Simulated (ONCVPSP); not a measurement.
Logarithmic derivatives: protactinium (Pa), ONCV

ONCVPSP 4.0.1 input, shortened (lines: element, Z, core and valence counts, functional; n l f; lmax; l rc ep ncon nbas qcut; lloc lpopt rc5 dvloc0; l nproj debl; icmod fcfact rcfact), PBE, scalar-relativistic:

```
  Pa 91.00   13    5        4      upf
    1    0    2.00
    2    0    2.00
    2    1    6.00
    3    0    2.00
    3    1    6.00
    3    2   10.00
    4    0    2.00
    4    1    6.00
    4    2   10.00
    4    3   14.00
    5    0    2.00
    5    1    6.00
    5    2   10.00
    5    3    2.00
    6    0    2.00
    6    1    6.00
    6    2    1.00
    7    0    1.50
    3
    0    2.75    0.00    4    8    4.60
    1    2.85    0.00    4    8    5.70
    2    4.00    0.00    3    8    4.70
    3    1.35    0.00    5    8    9.00
    4    5    1.20    0.00
    0    2    1.80
    1    3    2.90
    2    2    0.60
    3    2    3.20
    3    4.50    1.30
```

The phase is arctan(r·R′/R) of the radial function R(r), unwrapped; energies in Ha, scanned from -3 to 5 Ha. A pole is an energy at which the radial function vanishes at the test radius. The pseudo phase is shifted by a multiple of π to meet the all-electron one at the reference energy, and phase errors are pseudo minus all-electron; the curves can meet again beyond the range given. Levels narrower than the energy grid can be missing from the lists of poles.

```tsv
channel	radius (bohr)	reference energy (Ha)	poles, all-electron	poles, pseudo	unbroken range about the reference energy with phases within 0.05 rad	phase error 1 Ha above the reference energy (rad)
s	2.79	-0.24	-1.71, 1.76	-1.71, 1.70, 4.38	below 2.5	-0.002
p	2.89	-0.93	-0.75, 2.47	-0.75, 2.47	the whole range	-0.001
d	4.06	-0.18	-0.04, 1.40, 3.71	-0.04, 1.23, 1.44, 3.71	below 1.2	-0.001
f	1.37	-0.19	2.22	2.22	the whole range	-0.000
```

Note: ghosts flagged at negative energy: s at -176.6 eV; GHOST(+) flagged for d at 34.8 eV, p at 68.7 eV. A true bound ghost makes a file unfit for plane-wave use.

Phases in the f channel:

```csv
E (Ha),all-electron,pseudo
-2.98,1.033,1.032
-2.54,0.933,0.933
-2.10,0.778,0.777
-1.66,0.518,0.518
-1.22,0.086,0.086
-0.78,-0.459,-0.460
-0.34,-0.884,-0.884
0.10,-1.141,-1.141
0.54,-1.296,-1.296
0.98,-1.399,-1.399
1.42,-1.473,-1.473
1.86,-1.531,-1.531
2.30,-1.579,-1.579
2.74,-1.622,-1.622
3.18,-1.663,-1.663
3.62,-1.704,-1.704
4.06,-1.748,-1.748
4.50,-1.799,-1.799
4.94,-1.861,-1.862
```

Cost: the ONCVPSP run behind this took 9.1 s on one thread (processor not recorded).
